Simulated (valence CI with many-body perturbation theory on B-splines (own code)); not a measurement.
## Which ion has this spectrum?

A relativistic CI+MBPT calculation for an atom or ion with 49 electrons gives these levels (cm⁻¹):

| J | Parity | E | g |
| --- | --- | --- | --- |
| 9/2 | odd | 0.0 | 0.81 |
| 3/2 | odd | 64693 | 0.79 |
| 5/2 | odd | 106102 | 0.80 |
| 11/2 | odd | 154067 | 0.97 |
| 9/2 | odd | 188293 | 0.99 |
| 13/2 | odd | 210127 | 1.00 |
| 5/2 | odd | 212484 | 0.99 |
| 3/2 | odd | 214857 | 1.27 |
| 7/2 | odd | 215929 | 0.99 |
| 15/2 | odd | 240937 | 1.02 |
| 7/2 | odd | 244720 | 1.06 |
| 1/2 | odd | 264695 | 0.24 |
| 5/2 | odd | 265192 | 1.09 |
| 3/2 | odd | 265837 | 1.05 |

The energies are calculated, and their last digits are not significant.

(1) Which is it?
A. Md52+
B. Cf49+
C. Es50+
D. Cm47+

Results:

(1) B. Cf49+, ground level (4f5/2^3) J=9/2.

The run behind this needed 45 s (wall time) on one thread of Intel Xeon at 2.3 GHz. The host was shared with other jobs.
